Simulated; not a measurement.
Results of a calculation; reference values are marked as such.
Dispersion coefficients C6 (hartree bohr^6) between ground-configuration atoms and ions, from the Casimir-Polder integral (3/pi) of alpha_A(iw) alpha_B(iw). Level of theory: scalar-relativistic Kohn-Sham, LDA (Slater exchange, VWN5 correlation), spin-unpolarised, spherical densities, finite nucleus; Fermi nuclear charge, rms radius of each element as measured or else 0.836 A^(1/3) + 0.57 fm (a radial shooting solver on a logarithmic mesh with Libxc functionals). Response by self-consistent Sternheimer equations with the Hartree and adiabatic LDA kernel, the relativistic mass of each level held fixed and spin-orbit coupling left out. For heavy and open-shell atoms this level of theory can miss by tens of per cent.

C6,Ca3+,Bk3+,B3+,Es,Se,Al
Ca3+,6.832,,,,,
Bk3+,19.90,58.23,,,,
B3+,0.1006,0.3026,0.002835,,,
Es,73.68,223.5,0.7917,1591,,
Se,34.56,102.7,0.3838,571.6,235.0,
Al,43.13,131.3,0.4164,983.9,353.2,613.1

Static polarisabilities (bohr^3): Ca3+ ([Ne] 3s2 3p5) 2.538, Bk3+ ([Rn] 5f8) 8.163, B3+ ([He]) 0.02092, Es ([Rn] 5f11 7s2) 113.3, Se ([Ar] 3d10 4s2 4p4) 28.04, Al ([Ne] 3s2 3p1) 69.42. The combination rule 2 Ca Cb / ((alpha_b/alpha_a) Ca + (alpha_a/alpha_b) Cb) gives 0.2630 for B3+-Bk3+, against 0.3026 from the integral.

Cost: 6 timed runs behind this took 0.07 to 3.8 s of wall time each (median 0.97 s), on one thread (processor not recorded).
